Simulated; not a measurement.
La25+, configuration [Ar] 3d9.75 4s2 4p2 5p0.25 (fractional occupations, a model configuration).

Calculated with a radial shooting solver on a logarithmic mesh with Libxc functionals: scalar-relativistic Kohn-Sham, AM05, spin-polarised, spherical densities, finite nucleus; open shells are filled with parallel spins first (spin-orbit coupling, left out, can overturn this in heavy ions); Fermi nuclear charge, rms radius 4.855 fm.

Energy parts (eV):
total: -222592.42
kinetic: 235848.51
electron-nucleus: -512616.10
Hartree: 58764.39
exchange-correlation: -4589.22

Orbitals (lengths in bohr, moments of r in powers of bohr; r(90%) holds 90 % of the orbital's charge):
orbital  occ.  eigenvalue (eV)  <1/r>  r(90%)      <r^4>
1s up       1        -39526.01  61.96  0.0452  1.922e-06
1s down     1        -39524.69  61.96  0.0452  1.922e-06
2s up       1        -6964.190  14.29   0.166  0.0003167
2s down     1        -6962.660  14.29   0.166  0.0003166
2p up       3        -6330.192  13.56   0.153  0.0002305
2p down     3        -6328.453  13.56   0.153  0.0002304
3s up       1        -2068.983  5.249   0.412    0.01227
3s down     1        -2066.971  5.249   0.412    0.01223
3p up       3        -1866.206  4.988   0.416    0.01257
3p down     3        -1864.019  4.989   0.416    0.01252
3d up       5        -1580.447  4.746   0.394   0.009996
3d down  4.75        -1578.152  4.747   0.394   0.009944
4s up       1        -917.6063  2.452   0.828     0.2058
4s down     1        -909.4950  2.454   0.829     0.2063
4p up       2        -843.1243  2.331   0.856     0.2334
4p down     0        -835.0545  2.332   0.858     0.2346
5p up    0.25        -481.7635  1.355    1.46      2.034
5p down     0        -478.2160  1.348    1.47      2.072

The highest occupied level is 5p up at -481.76 eV. The configuration is held as typed, so some empty levels lie below it. Spin moment in Bohr magnetons: 2.5. Summed over all electrons, <r^2> = 3.438 bohr^2, which gives a Langevin (diamagnetic) susceptibility term of -2.72 x 10^-6 cm^3/mol. The electron density at the nucleus is 3.644e+05 e/bohr^3 (large components only). The density falls to 0.001 e/bohr^3 at r = 1.71 bohr.

Time and hardware: the calculation behind this took 0.16 s on one thread (processor not recorded).
